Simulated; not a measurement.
A series at B: from trimethyl borate, ligands are replaced one by one, each step taking up H–F and setting free CH₃OH; n counts the steps. PBE0-D4/def2-TZVP geometries. Each molecule was computed in one conformer, which needn't be the lowest.

| n | molecule | HOMO energy, ωB97M-V/def2-TZVPP (eV) |
| --- | --- | --- |
| 0 | `COB(OC)OC` | -10.55 |
| 1 | `COB(F)OC` | -10.89 |
| 2 | `COB(F)F` | ? |
| 3 | `FB(F)F` | -14.75 |

**Question.** By hand: fit a straight line y = ȳ + b (n − n̄) to the 3 given rows and predict n = 2.

**Answer.** n̄ = 1.333, ȳ = -12.063; Σ(n − n̄)(y − ȳ) = -6.887, Σ(n − n̄)² = 4.667, so b = -1.476 eV a step. Prediction: -12.063 + (-1.476) × (0.667) = -13.05 eV.

**Question.** By hand: compare with the computed value, -11.83 eV, and give the steps along the whole series.

**Answer.** The line misses by 1.22 eV (computed minus predicted). Steps: -0.34, -0.94, -2.92 eV.

One step carries most of the change, so a line is a poor guide. The highest orbital can change its character along such a series. The miss is 29.0 % of the series' range.

Wall times of runs on species here: PBE0-D4/def2-TZVP vibrational analysis (4 runs), 5.5 s to 3.6 min each. They ran on 2 to 4 threads of AMD EPYC 7R13 or Intel Xeon 6975P-C (where recorded), plus one NVIDIA H100 GPU for one of the runs. Some shared hosts and GPUs; development build.
